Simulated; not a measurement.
All-electron atom: Db II in [Rn] 5f14 6d1.5 7s2 7d0.5 (fractional occupations, a model configuration). Calculated with a radial shooting solver on a logarithmic mesh with Libxc functionals: scalar-relativistic Kohn-Sham, PBE, spin-polarised, spherical densities, finite nucleus; open shells are filled with parallel spins first (spin-orbit coupling, left out, can overturn this in heavy ions); Fermi nuclear charge, rms radius 5.96 fm (estimated from 0.836 A^(1/3) + 0.57 fm).

Normalised radial functions P(r) = r R(r), r in bohr:

r	7s down	6d up
0.002642	0.0570	0.0002
0.00315	0.0585	0.0003
0.003727	0.0589	0.0005
0.004408	0.0578	0.0007
0.005257	0.0546	0.0011
0.006218	0.0490	0.0018
0.007415	0.0402	0.0027
0.008771	0.0285	0.0042
0.01038	0.0136	0.0063
0.01237	-0.0052	0.0096
0.01464	-0.0255	0.0142
0.01745	-0.0474	0.0211
0.02065	-0.0664	0.0303
0.02442	-0.0802	0.0427
0.02912	-0.0849	0.0598
0.03445	-0.0761	0.0799
0.04108	-0.0504	0.1043
0.04859	-0.0108	0.1285
0.05794	0.0404	0.1503
0.06854	0.0869	0.1613
0.08108	0.1156	0.1550
0.09669	0.1098	0.1217
0.1144	0.0623	0.0607
0.1364	-0.0224	-0.0287
0.1613	-0.1084	-0.1221
0.1908	-0.1591	-0.1962
0.2276	-0.1374	-0.2198
0.2692	-0.0395	-0.1683
0.321	0.1035	-0.0385
0.3797	0.2077	0.1243
0.4528	0.2118	0.2734
0.5357	0.0945	0.3343
0.6336	-0.0965	0.2797
0.7556	-0.2792	0.1056
0.8938	-0.3486	-0.1286
1.066	-0.2673	-0.3827
1.261	-0.0621	-0.5818
1.491	0.2049	-0.7063
1.778	0.4680	-0.7461
2.104	0.6389	-0.7064
2.509	0.6999	-0.6048
2.968	0.6477	-0.4751
3.51	0.5180	-0.3379
4.186	0.3511	-0.2103
4.952	0.2076	-0.1179
5.905	0.1002	-0.0552
6.985	0.0413	-0.0231
8.329	0.0126	-0.0074
9.853	0.0031	-0.0020
11.65	0.0006	-0.0004
13.9	0.0001	-0.0001
16.44	0.0000	0.0000
19.6	0.0000	0.0000
23.19	0.0000	0.0000

7s down: eigenvalue -14.804 eV, 6 radial nodes at r = 0.0118, 0.0505, 0.131, 0.283, 0.584, 1.31 bohr, <r> = 2.84 bohr, 90 % of the charge inside 4.09 bohr. 6d up: eigenvalue -13.472 eV, 3 radial nodes at r = 0.129, 0.335, 0.818 bohr, <r> = 2.20 bohr, 90 % of the charge inside 3.35 bohr.

The run behind this took 0.51 s of wall time on one thread of Arm Neoverse N1. The host was shared, so the time is rough.
